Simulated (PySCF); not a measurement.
PySCF input for GeCl4, SMILES [Ge]([Cl])([Cl])([Cl])[Cl], PBE/def2-TZVP. Coordinates come from a ωB97X-D3(BJ)/def2-SVP optimisation. The isomer is the one that the SMILES or the coordinates give; other isomers of the formula were not compared.

```python
import numpy as np
from pyscf import gto, scf, dft, lo
from pyscf.data import radii
from pyscf.prop.polarizability import rks as pol

mol = gto.M(
    atom='''
    Cl   -1.22180920   -1.22180919   -1.22180920
    Ge    0.00000000   -0.00000000   -0.00000000
    Cl    1.22180919   -1.22180919    1.22180919
    Cl    1.22180920    1.22180919   -1.22180919
    Cl   -1.22180919    1.22180919    1.22180919
    ''',
    basis='def2-TZVP',
    charge=0,
    spin=0,
    symmetry=True,
    max_memory=1600,
    verbose=4,
)
mf = dft.RKS(mol, xc='pbe').density_fit(auxbasis='def2-universal-jkfit')
mf.grids.level = 3
mf.conv_tol = 1e-10
mf.max_cycle = 100
mf.kernel()
mf.analyze()

# [left out here: the lines that compute and print the populations, bond orders and multipoles]
```

Program output:

```
[...]
MO #114 (B2 #28), energy= 1.64106667544845 occ= 0
MO #115 (B1 #28), energy= 1.64106667552758 occ= 0
MO #116 (B3 #28), energy= 1.64106667560666 occ= 0
MO #117 (B1 #29), energy= 1.6845183362655 occ= 0
MO #118 (B3 #29), energy= 1.68451833585459 occ= 0
MO #119 (B2 #29), energy= 1.6845183366764 occ= 0
MO #120 (B1 #30), energy= 1.7096169263255 occ= 0
MO #121 (B3 #30), energy= 1.70961692590572 occ= 0
MO #122 (B2 #30), energy= 1.70961692674526 occ= 0
MO #123 (B1 #31), energy= 1.74413391140385 occ= 0
MO #124 (B3 #31), energy= 1.74413391113798 occ= 0
MO #125 (B2 #31), energy= 1.74413391166967 occ= 0
MO #126 (B1 #32), energy= 1.80131886113996 occ= 0
MO #127 (B3 #32), energy= 1.80131886060922 occ= 0
MO #128 (B2 #32), energy= 1.80131886167071 occ= 0
MO #129 (A #33), energy= 1.84798990565258 occ= 0
MO #130 (A #34), energy= 1.84798990599771 occ= 0
MO #131 (A #35), energy= 1.84926479263189 occ= 0
MO #132 (B1 #33), energy= 1.95068533171465 occ= 0
MO #133 (B2 #33), energy= 1.9506853317023 occ= 0
MO #134 (B3 #33), energy= 1.95068533172699 occ= 0
MO #135 (B1 #34), energy= 1.97387816631359 occ= 0
MO #136 (B2 #34), energy= 1.97387816632842 occ= 0
MO #137 (B3 #34), energy= 1.97387816629877 occ= 0
MO #138 (B1 #35), energy= 1.97401125489579 occ= 0
MO #139 (B2 #35), energy= 1.97401125489444 occ= 0
MO #140 (B3 #35), energy= 1.97401125489714 occ= 0
MO #141 (A #36), energy= 1.97522792981351 occ= 0
MO #142 (A #37), energy= 1.98837847626709 occ= 0
MO #143 (A #38), energy= 1.99344854884901 occ= 0
MO #144 (A #39), energy= 1.99344854935401 occ= 0
MO #145 (B1 #36), energy= 2.05601339886979 occ= 0
MO #146 (B2 #36), energy= 2.05601339892687 occ= 0
MO #147 (B3 #36), energy= 2.05601339881268 occ= 0
MO #148 (A #40), energy= 2.09201642067848 occ= 0
MO #149 (A #41), energy= 2.09201642091047 occ= 0
MO #150 (B1 #37), energy= 2.09285772818785 occ= 0
MO #151 (B2 #37), energy= 2.09285772762055 occ= 0
MO #152 (B3 #37), energy= 2.09285772875517 occ= 0
MO #153 (A #42), energy= 2.12609306690601 occ= 0
MO #154 (B2 #38), energy= 2.15157995311979 occ= 0
MO #155 (B1 #38), energy= 2.15157995378588 occ= 0
MO #156 (B3 #38), energy= 2.15157995445203 occ= 0
MO #157 (B1 #39), energy= 2.16113834309723 occ= 0
MO #158 (B2 #39), energy= 2.16113834318115 occ= 0
MO #159 (B3 #39), energy= 2.16113834301335 occ= 0
MO #160 (B2 #40), energy= 2.25914886922571 occ= 0
MO #161 (B1 #40), energy= 2.25914887010046 occ= 0
MO #162 (B3 #40), energy= 2.25914887097522 occ= 0
MO #163 (A #43), energy= 2.32668189691813 occ= 0
MO #164 (A #44), energy= 2.32668189950618 occ= 0
MO #165 (A #45), energy= 2.36603710086961 occ= 0
MO #166 (B2 #41), energy= 2.42497850843725 occ= 0
MO #167 (B1 #41), energy= 2.42497850923035 occ= 0
MO #168 (B3 #41), energy= 2.42497851002342 occ= 0
MO #169 (B1 #42), energy= 2.71225847397218 occ= 0
MO #170 (B2 #42), energy= 2.71225847418298 occ= 0
MO #171 (B3 #42), energy= 2.71225847376145 occ= 0
MO #172 (A #46), energy= 2.78863494823962 occ= 0
MO #173 (A #47), energy= 2.78863495115929 occ= 0
MO #174 (B2 #43), energy= 2.82296277433105 occ= 0
MO #175 (B1 #43), energy= 2.82296277465049 occ= 0
MO #176 (B3 #43), energy= 2.82296277497067 occ= 0
MO #177 (B1 #44), energy= 4.61254106535496 occ= 0
MO #178 (B3 #44), energy= 4.61254106483521 occ= 0
MO #179 (B2 #44), energy= 4.61254106587459 occ= 0
MO #180 (A #48), energy= 5.53644339883379 occ= 0
MO #181 (A #49), energy= 10.4988726714927 occ= 0
MO #182 (A #50), energy= 10.4988726724011 occ= 0
MO #183 (B1 #45), energy= 10.5091894511581 occ= 0
MO #184 (B2 #45), energy= 10.5091894509016 occ= 0
MO #185 (B3 #45), energy= 10.5091894514145 occ= 0
MO #186 (B1 #46), energy= 10.5123558529793 occ= 0
MO #187 (B2 #46), energy= 10.5123558528809 occ= 0
MO #188 (B3 #46), energy= 10.5123558530779 occ= 0
MO #189 (A #51), energy= 10.7483866728751 occ= 0
MO #190 (B1 #47), energy= 10.823356160222 occ= 0
MO #191 (B2 #47), energy= 10.8233561599671 occ= 0
MO #192 (B3 #47), energy= 10.8233561604768 occ= 0
MO #193 (B2 #48), energy= 24.8771464301373 occ= 0
MO #194 (B1 #48), energy= 24.8771464318415 occ= 0
MO #195 (B3 #48), energy= 24.877146433546 occ= 0
MO #196 (A #52), energy= 24.8914738390686 occ= 0
 ** Mulliken pop on meta-lowdin orthogonal AOs  **
 ** Mulliken pop  **
pop of  0 Cl 1s           1.99999
pop of  0 Cl 2s           1.99963
pop of  0 Cl 3s           1.87723
pop of  0 Cl 4s           0.00204
pop of  0 Cl 5s           0.00021
pop of  0 Cl 2px          1.99988
pop of  0 Cl 2py          1.99988
pop of  0 Cl 2pz          1.99988
pop of  0 Cl 3px          1.77210
pop of  0 Cl 3py          1.77210
pop of  0 Cl 3pz          1.77210
pop of  0 Cl 4px          0.00188
pop of  0 Cl 4py          0.00188
pop of  0 Cl 4pz          0.00188
pop of  0 Cl 5px          0.00022
pop of  0 Cl 5py          0.00022
pop of  0 Cl 5pz          0.00022
pop of  0 Cl 6px          0.00011
pop of  0 Cl 6py          0.00011
pop of  0 Cl 6pz          0.00011
pop of  0 Cl 3dxy         0.00437
pop of  0 Cl 3dyz         0.00437
pop of  0 Cl 3dz^2        0.00248
pop of  0 Cl 3dxz         0.00437
pop of  0 Cl 3dx2-y2      0.00248
pop of  0 Cl 4dxy         0.00024
pop of  0 Cl 4dyz         0.00024
pop of  0 Cl 4dz^2        0.00023
pop of  0 Cl 4dxz         0.00024
pop of  0 Cl 4dx2-y2      0.00023
pop of  0 Cl 4f-3         0.00017
pop of  0 Cl 4f-2         0.00043
pop of  0 Cl 4f-1         0.00018
pop of  0 Cl 4f+0         0.00016
pop of  0 Cl 4f+1         0.00018
pop of  0 Cl 4f+2         0.00019
pop of  0 Cl 4f+3         0.00017
pop of  1 Ge 1s           1.99998
pop of  1 Ge 2s           1.99965
pop of  1 Ge 3s           1.99891
pop of  1 Ge 4s           1.06423
pop of  1 Ge 5s           0.01254
pop of  1 Ge 6s           0.00117
pop of  1 Ge 2px          1.99995
pop of  1 Ge 2py          1.99995
pop of  1 Ge 2pz          1.99995
pop of  1 Ge 3px          1.99977
pop of  1 Ge 3py          1.99977
pop of  1 Ge 3pz          1.99977
pop of  1 Ge 4px          0.64216
pop of  1 Ge 4py          0.64216
pop of  1 Ge 4pz          0.64216
pop of  1 Ge 5px          0.01660
pop of  1 Ge 5py          0.01660
pop of  1 Ge 5pz          0.01660
pop of  1 Ge 6px          0.00040
pop of  1 Ge 6py          0.00040
pop of  1 Ge 6pz          0.00040
pop of  1 Ge 3dxy         1.99902
pop of  1 Ge 3dyz         1.99902
pop of  1 Ge 3dz^2        1.99921
pop of  1 Ge 3dxz         1.99902
pop of  1 Ge 3dx2-y2      1.99921
pop of  1 Ge 4dxy         0.00638
pop of  1 Ge 4dyz         0.00638
pop of  1 Ge 4dz^2        0.00710
pop of  1 Ge 4dxz         0.00638
pop of  1 Ge 4dx2-y2      0.00710
pop of  1 Ge 5dxy         0.00161
pop of  1 Ge 5dyz         0.00161
pop of  1 Ge 5dz^2        0.00432
pop of  1 Ge 5dxz         0.00161
pop of  1 Ge 5dx2-y2      0.00432
pop of  1 Ge 6dxy         0.00119
pop of  1 Ge 6dyz         0.00119
pop of  1 Ge 6dz^2        0.00054
pop of  1 Ge 6dxz         0.00119
pop of  1 Ge 6dx2-y2      0.00054
pop of  1 Ge 4f-3         0.00089
pop of  1 Ge 4f-2         0.00376
pop of  1 Ge 4f-1         0.00126
pop of  1 Ge 4f+0         0.00034
pop of  1 Ge 4f+1         0.00126
pop of  1 Ge 4f+2         0.00182
pop of  1 Ge 4f+3         0.00089
pop of  2 Cl 1s           1.99999
pop of  2 Cl 2s           1.99963
pop of  2 Cl 3s           1.87723
pop of  2 Cl 4s           0.00204
pop of  2 Cl 5s           0.00021
pop of  2 Cl 2px          1.99988
pop of  2 Cl 2py          1.99988
pop of  2 Cl 2pz          1.99988
pop of  2 Cl 3px          1.77210
pop of  2 Cl 3py          1.77210
pop of  2 Cl 3pz          1.77210
pop of  2 Cl 4px          0.00188
pop of  2 Cl 4py          0.00188
pop of  2 Cl 4pz          0.00188
pop of  2 Cl 5px          0.00022
pop of  2 Cl 5py          0.00022
pop of  2 Cl 5pz          0.00022
pop of  2 Cl 6px          0.00011
pop of  2 Cl 6py          0.00011
pop of  2 Cl 6pz          0.00011
pop of  2 Cl 3dxy         0.00437
pop of  2 Cl 3dyz         0.00437
pop of  2 Cl 3dz^2        0.00248
pop of  2 Cl 3dxz         0.00437
pop of  2 Cl 3dx2-y2      0.00248
pop of  2 Cl 4dxy         0.00024
pop of  2 Cl 4dyz         0.00024
pop of  2 Cl 4dz^2        0.00023
pop of  2 Cl 4dxz         0.00024
pop of  2 Cl 4dx2-y2      0.00023
pop of  2 Cl 4f-3         0.00017
pop of  2 Cl 4f-2         0.00043
pop of  2 Cl 4f-1         0.00018
pop of  2 Cl 4f+0         0.00016
pop of  2 Cl 4f+1         0.00018
pop of  2 Cl 4f+2         0.00019
pop of  2 Cl 4f+3         0.00017
pop of  3 Cl 1s           1.99999
pop of  3 Cl 2s           1.99963
pop of  3 Cl 3s           1.87723
pop of  3 Cl 4s           0.00204
pop of  3 Cl 5s           0.00021
pop of  3 Cl 2px          1.99988
pop of  3 Cl 2py          1.99988
pop of  3 Cl 2pz          1.99988
pop of  3 Cl 3px          1.77210
pop of  3 Cl 3py          1.77210
pop of  3 Cl 3pz          1.77210
pop of  3 Cl 4px          0.00188
pop of  3 Cl 4py          0.00188
pop of  3 Cl 4pz          0.00188
pop of  3 Cl 5px          0.00022
pop of  3 Cl 5py          0.00022
pop of  3 Cl 5pz          0.00022
pop of  3 Cl 6px          0.00011
pop of  3 Cl 6py          0.00011
pop of  3 Cl 6pz          0.00011
pop of  3 Cl 3dxy         0.00437
pop of  3 Cl 3dyz         0.00437
pop of  3 Cl 3dz^2        0.00248
pop of  3 Cl 3dxz         0.00437
pop of  3 Cl 3dx2-y2      0.00248
pop of  3 Cl 4dxy         0.00024
pop of  3 Cl 4dyz         0.00024
pop of  3 Cl 4dz^2        0.00023
pop of  3 Cl 4dxz         0.00024
pop of  3 Cl 4dx2-y2      0.00023
pop of  3 Cl 4f-3         0.00017
pop of  3 Cl 4f-2         0.00043
pop of  3 Cl 4f-1         0.00018
pop of  3 Cl 4f+0         0.00016
pop of  3 Cl 4f+1         0.00018
pop of  3 Cl 4f+2         0.00019
pop of  3 Cl 4f+3         0.00017
pop of  4 Cl 1s           1.99999
pop of  4 Cl 2s           1.99963
pop of  4 Cl 3s           1.87723
pop of  4 Cl 4s           0.00204
pop of  4 Cl 5s           0.00021
pop of  4 Cl 2px          1.99988
pop of  4 Cl 2py          1.99988
pop of  4 Cl 2pz          1.99988
pop of  4 Cl 3px          1.77210
pop of  4 Cl 3py          1.77210
pop of  4 Cl 3pz          1.77210
pop of  4 Cl 4px          0.00188
pop of  4 Cl 4py          0.00188
pop of  4 Cl 4pz          0.00188
pop of  4 Cl 5px          0.00022
pop of  4 Cl 5py          0.00022
pop of  4 Cl 5pz          0.00022
pop of  4 Cl 6px          0.00011
pop of  4 Cl 6py          0.00011
pop of  4 Cl 6pz          0.00011
pop of  4 Cl 3dxy         0.00437
pop of  4 Cl 3dyz         0.00437
pop of  4 Cl 3dz^2        0.00248
pop of  4 Cl 3dxz         0.00437
pop of  4 Cl 3dx2-y2      0.00248
pop of  4 Cl 4dxy         0.00024
pop of  4 Cl 4dyz         0.00024
pop of  4 Cl 4dz^2        0.00023
pop of  4 Cl 4dxz         0.00024
pop of  4 Cl 4dx2-y2      0.00023
pop of  4 Cl 4f-3         0.00017
pop of  4 Cl 4f-2         0.00043
pop of  4 Cl 4f-1         0.00018
pop of  4 Cl 4f+0         0.00016
pop of  4 Cl 4f+1         0.00018
pop of  4 Cl 4f+2         0.00019
pop of  4 Cl 4f+3         0.00017
 [note: PySCF takes these on meta-Lowdin orbitals]
 ** Mulliken atomic charges  **
charge of    0Cl =     -0.22243
charge of    1Ge =      0.88971
charge of    2Cl =     -0.22243
charge of    3Cl =     -0.22243
charge of    4Cl =     -0.22243
Dipole moment(X, Y, Z, Debye): -0.00000, -0.00000, -0.00000
Mulliken charges [-0.2027  0.8107 -0.2027 -0.2027 -0.2027] spin [0. 0. 0. 0. 0.]
lowdin charges [ 0.1892 -0.7569  0.1892  0.1892  0.1892] spin [0. 0. 0. 0. 0.]
meta_lowdin charges [-0.2224  0.8897 -0.2224 -0.2224 -0.2224] spin [0. 0. 0. 0. 0.]
IAO charges [-0.2336  0.9345 -0.2336 -0.2336 -0.2336] spin [0. 0. 0. 0. 0.]
bond order Cl1-Ge2: Mayer 1.102, Wiberg (Lowdin) 1.764
bond order Ge2-Cl3: Mayer 1.102, Wiberg (Lowdin) 1.764
bond order Ge2-Cl4: Mayer 1.102, Wiberg (Lowdin) 1.764
bond order Ge2-Cl5: Mayer 1.102, Wiberg (Lowdin) 1.764
dipole / D [-0. -0. -0.] traceless quadrupole (Buckingham) / D A [[ 0.  0.  0.]
 [ 0. -0.  0.]
 [ 0.  0.  0.]]
ESP charges [ 0.0151 -0.0605  0.0151  0.0151  0.0151]
Isotropic polarizability 75.9339447348
Polarizability anisotropy 1.95534419207e-07
```

The run converged.

Cost: roughly 100 core-seconds.
